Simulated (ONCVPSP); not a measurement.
mendelevium: one change to an ONCV potential, before and after

mendelevium (Md), optimised norm-conserving Vanderbilt (ONCV), made with ONCVPSP 4.0.1 (revPBE, scalar-relativistic). Core [Xe] 4f14 5d10, reference 5f13 6s2 6p6 7s1 7p1. Waves: 6s+7s: rc 2.15 bohr, ncon 4, nbas 7, qcut 4.6 1/bohr, 2 projectors; 6p+7p: rc 2.25 bohr, ncon 5, nbas 9, qcut 6.9 1/bohr, 3 projectors, debl 3.5 Ha; d scattering state at 0.08 Ha: rc 2.40 bohr, ncon 4, nbas 7, qcut 4.6 1/bohr, 2 projectors, debl 0.4 Ha; 5f: rc 1.25 bohr, ncon 5, nbas 9, qcut 15.8 1/bohr, local. Local part: the f channel. Core correction: Teter function, fcfact 1.75, rcfact 1.

In the d channel the program set the typed energies aside and used 0.050, 0.450 Ha.

All-electron outer shells of the reference configuration (revPBE, scalar-relativistic, ld1.x):

```tsv
shell	level (eV)	outermost node (bohr)	outermost maximum (bohr)
5d	-143.47	0.37	0.67
6s	-64.04	0.65	1.12
6p	-27.27	0.75	1.38
5f	-7.38	0.36	0.81
7s	-5.19	1.47	3.07
7p	-1.62	1.95	4.88
```

Change: f: rc 1.04.

Cutoffs: the cutoffs (Ha) at which the residual kinetic energy of the hardest occupied pseudo-wave falls to 1 and 0.1 mHa per electron; they do not see the model core or the augmentation charge, which bear on the density cutoff. Errors are all-electron minus pseudo energies relative to the spin-unpolarised reference configuration.

What does the change do?

The potential gets harder (85 Ha and 96 Ha → 96 Ha and 110 Ha); the bound ghosts move from p, s to d, p, s; the lowest positive-energy flag moves from d at 3.4 eV to none; the errors of the 4 common tests hardly move. A smaller radius makes the pseudo-wave follow the all-electron one further in, where it bends more sharply, so more plane waves are needed.

```csv
quantity,base,changed
"cutoff, loose",85 Ha,96 Ha
"cutoff, tight",96 Ha,110 Ha
loose cutoff by channel,"s 8.4 Ha, p 16 Ha, f 85 Ha","s 8.4 Ha, p 16 Ha, f 96 Ha"
bound ghosts,"s, p","s, p, d"
GHOST(+) flags under 300 eV,d at 3.4 eV,none
"error for 5f13 6s2 6p6 7s2 7p0, meV [ΔE -3.40 eV]",+2.9,+2.9
"error for 5f13 6s2 6p6 7s1 7p0, meV [ΔE 3.29 eV]",-2.2,-2.2
"error for 5f13 6s2 6p6 7s0 7p0, meV [ΔE 15.93 eV]",-10,-10
"error for 5f13 6s2 6p6 6d0.5 7s1.5 7p0, meV [ΔE -1.57 eV]",+0.6,+0.5
s: phases at 2.19 bohr within 0.05 rad from the reference energy up to (Ha; the scan ends near 5),3.7,3.5
p: phases at 2.28 bohr within 0.05 rad from the reference energy up to (Ha; the scan ends near 5),to the end of the scan,to the end of the scan
d: phases at 2.44 bohr within 0.05 rad from the reference energy up to (Ha; the scan ends near 5),to the end of the scan,to the end of the scan
"rms error of d²Exc/dni dnj with the model core, mHa",2.62,2.63
```

 A true bound ghost makes a file unfit for plane-wave use even where its test errors are small: the radial tests pick states by their node count and pass the ghost by.

Time and hardware: of two timed runs behind this, the shorter needed 6.2 s of wall time and the longer 7.4 s, on one thread (processor not recorded).
